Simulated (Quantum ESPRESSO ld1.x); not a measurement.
All-electron atom: Md XLII in [Kr] 4d10 4f14.

Calculated with ld1.x of Quantum ESPRESSO 7.5: Dirac Kohn-Sham, relativistic LDA (MacDonald-Vosko exchange, VWN5 correlation), spin-unpolarised, spherical densities, point nucleus.

Energy parts (Ry):
total: -69698.59
kinetic: 90993.83
electron-nucleus: -178493.70
Hartree: 18596.63
exchange-correlation: -795.36

Orbitals (lengths in bohr, moments of r in powers of bohr; <r^-3> diverges for s and p1/2; r(max) is where P^2 peaks):
| orbital | occ. | eigenvalue (Ry) | <r^-3> | r(max) | small-component weight |
|---|---|---|---|---|---|
| 1s1/2 | 2 | -10769.4555 | - | 0.006788 | 1.59e-01 |
| 2s1/2 | 2 | -2175.2733 | - | 0.04195 | 3.82e-02 |
| 2p1/2 | 2 | -2106.3848 | - | 0.02908 | 3.82e-02 |
| 2p3/2 | 4 | -1660.2634 | 49360 | 0.03922 | 3.10e-02 |
| 3s1/2 | 2 | -642.8067 | - | 0.1190 | 1.33e-02 |
| 3p1/2 | 2 | -611.9378 | - | 0.1095 | 1.33e-02 |
| 3p3/2 | 4 | -505.9158 | 12850 | 0.1293 | 1.11e-02 |
| 3d3/2 | 4 | -459.8058 | 2320 | 0.09845 | 1.10e-02 |
| 3d5/2 | 6 | -439.4185 | 1683 | 0.1036 | 1.05e-02 |
| 4s1/2 | 2 | -245.3768 | - | 0.2620 | 5.14e-03 |
| 4p1/2 | 2 | -231.1139 | - | 0.2570 | 5.04e-03 |
| 4p3/2 | 4 | -201.1752 | 3719 | 0.2934 | 4.24e-03 |
| 4d3/2 | 4 | -179.3396 | 650.3 | 0.2787 | 4.04e-03 |
| 4d5/2 | 6 | -173.9014 | 459.5 | 0.2885 | 3.86e-03 |
| 4f5/2 | 6 | -145.2134 | 123.0 | 0.2374 | 3.55e-03 |
| 4f7/2 | 8 | -143.6266 | 113.9 | 0.2415 | 3.47e-03 |
| 5s1/2 | 0 | -124.9114 | - | 0.5066 | 2.26e-03 |
| 5p1/2 | 0 | -118.4670 | - | 0.5114 | 2.19e-03 |
| 5p3/2 | 0 | -107.8127 | 1382 | 0.5669 | 1.96e-03 |

The highest occupied level is 4f7/2 at -1954.1 eV. The density falls to 0.001 e/bohr^3 at r = 0.95 bohr. For comparison, the ionisation energy in NIST's Atomic Spectra Database is 1840 eV (theoretical). In exact Kohn-Sham theory the highest level is minus the ionisation energy, but local and semilocal functionals leave it too shallow, through self-interaction and a potential that decays too fast; potentials with the right tail come closer.

Run time: the calculation behind this took 0.84 s of wall time on one thread of Intel Xeon at 2.6 GHz. The host was shared with other jobs.
